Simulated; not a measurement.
Relaxation path of C5H11Si (intended: SMILES C=[C][Si](C)(C)C) (flat 2D drawing taken as the geometry). Method: PBE-D3(BJ)/def2-TZVP, unrestricted as run.

SMILES: C=[C][Si](C)(C)C
```xyz
17

C      2.7386    -0.6548     0.0000
C      1.0895    -1.3039     0.0000
Si    -0.2972    -0.2004     0.0000
C     -1.6840     0.9032     0.0000
C     -1.4008    -1.5871     0.0000
C      0.8064     1.1864     0.0000
H      3.5887    -1.3312     0.0000
H      2.9000     0.4233     0.0000
H     -2.5337     1.5795     0.0000
H     -2.4582     0.1428     0.0000
H     -1.1168     1.8283     0.0000
H     -2.0768    -2.4365     0.0000
H     -2.3265    -1.0195     0.0000
H     -0.5509    -2.2634     0.0000
H      1.4825     2.0359     0.0000
H      0.0450     1.9616     0.0000
H      1.7944     0.7359     0.0000
```
Charge 0, spin multiplicity 2.

Energy above the end point at the optimiser's evaluations (trial steps that it rejected included):

| evaluation | kcal/mol |
|---|---|
| 1 | 377.65 |
| 8 | 175.22 |
| 15 | 93.91 |
| 22 | 70.32 |
| 29 | 3.05 |
| 36 | 0.74 |
| 42 | 0.42 |
| 49 | 0.12 |
| 56 | 0.05 |
| 63 | 0.01 |
| 70 | 0.00 |
| 77 | 0.00 |

Distances along the way (Å):

```json
[
 {"evaluation": "1", "C4–H16": "2.03", "Si3–C4": "1.77", "C5–H14": "1.09", "C2–H14": "1.90"},
 {"evaluation": "16", "C4–H16": "3.14", "Si3–C4": "3.85", "C5–H14": "3.04", "C2–H14": "1.10"},
 {"evaluation": "31", "C4–H16": "3.13", "Si3–C4": "4.50", "C5–H14": "3.17", "C2–H14": "1.10"},
 {"evaluation": "46", "C4–H16": "2.88", "Si3–C4": "4.42", "C5–H14": "3.26", "C2–H14": "1.10"},
 {"evaluation": "61", "C4–H16": "2.71", "Si3–C4": "4.34", "C5–H14": "3.26", "C2–H14": "1.10"},
 {"evaluation": "77", "C4–H16": "2.67", "Si3–C4": "4.33", "C5–H14": "3.26", "C2–H14": "1.10"}
]
```

Outcome: it ends as a complex of C4H8Si + CH3 (closest contact C4···H16 2.7 Å); not proven a minimum (small imaginary modes left: 11i cm⁻¹) (C1). The run left the plane of its flat start without a push: numerical noise or an electronic solution of lower symmetry broke it. Which piece holds the spin is not read from the run. Distances between the pieces and their soft modes are only loosely converged. Another start of this set ends 51.9 kcal/mol lower at this level (the intended structure, SMILES C=[C][Si](C)(C)C; Cs). <S²> = 0.75.
